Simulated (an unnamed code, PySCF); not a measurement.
H₆Cl₂Ge₂Si, singlet, geometry from GFN2-xTB, with bond 1-2 at 1.4 times its length. Base run: CASSCF(4,5)/STO-3G (PySCF).

Here is a job for PySCF.
```python
from pyscf import gto, scf, mcscf
import numpy

mol = gto.Mole()
mol.atom = '''
    Cl   -0.103636    2.837935    1.242874
    Si   -0.063180    0.382839   -0.177618
    Cl   -0.409464    0.767838   -2.136220
    Ge    2.076529   -0.562510    0.037898
    Ge   -1.816149   -0.949297    0.639737
    H     2.790805   -0.783418   -1.257545
    H     2.033915   -1.915246    0.681932
    H     3.021244    0.230733    0.883949
    H    -2.988225   -0.174218    1.151807
    H    -2.381799   -1.903677   -0.363925
    H    -1.397389   -1.809499    1.792515
'''
mol.basis = 'sto-3g'
mol.charge = 0
mol.spin = 0
mol.verbose = 3
mol.build()

mf = scf.RHF(mol)
mf.kernel()
mc = mcscf.CASSCF(mf, 5, 4)
mc.fix_spin_(ss=0.0)
mc.kernel()
occ = numpy.linalg.eigvalsh(mc.fcisolver.make_rdm1(mc.ci, mc.ncas, mc.nelecas))[::-1]
ss = mc.fcisolver.spin_square(mc.ci, mc.ncas, mc.nelecas)[0]
print('natural occupations', occ.round(4), ' <S^2>', round(ss, 4))
```

Programs used: unnamed code, PySCF; a row that names a program was run with it.

Variants of this job, named by their change:

| change | ΔE vs base (mEh) | natural occupations | <S^2> of the state | outcome |
|---|---|---|---|---|
| base | 0.000 | 1.98 1.87 0.13 0.02 0.00 | 0.00 | converged |
| solver = newton | -0.004 | 1.98 1.87 0.13 0.02 0.00 | 0.00 | converged |
| conv_tol = 1e-5 | 0.002 | 1.98 1.87 0.13 0.02 0.00 | 0.00 | converged |
| state_average = 2 states | ___ | - | - | converged |
| code = unnamed | -4.291 | - | - | converged |
| active space = 4 electrons, 6 orbitals | -0.700 | 1.98 1.87 0.13 0.02 0.00 0.00 | 0.00 | converged |
| orbitals = fixed (CASCI); correction = SC-NEVPT2 | ___ | ___ | 0.00 | converged |
| active space = 6 electrons, 7 orbitals | - | - | - | not converged |
| code = unnamed; correction = SC-NEVPT2, all electrons | ___ | - | - | converged |
| fix_spin_ = off | 0.000 | 1.98 1.87 0.13 0.02 0.00 | 0.00 | converged |
| active space = 8 electrons, 6 orbitals | -0.997 | 2.00 2.00 1.98 1.87 0.13 0.02 | 0.00 | converged |

**Question.** Complete the blanks.

**Answer.** 
- state_average = 2 states, ΔE vs base (mEh): 10.990
- orbitals = fixed (CASCI); correction = SC-NEVPT2, ΔE vs base (mEh): -98.696
- orbitals = fixed (CASCI); correction = SC-NEVPT2, natural occupations: 2.00 1.90 0.10 0.00 0.00
- code = unnamed; correction = SC-NEVPT2, all electrons, ΔE vs base (mEh): -105.3

Active orbitals are taken around the Fermi level unless the row says otherwise; CASSCF can end in different local minima, and two programs can end on different orbitals. State-averaged rows give the lowest state.
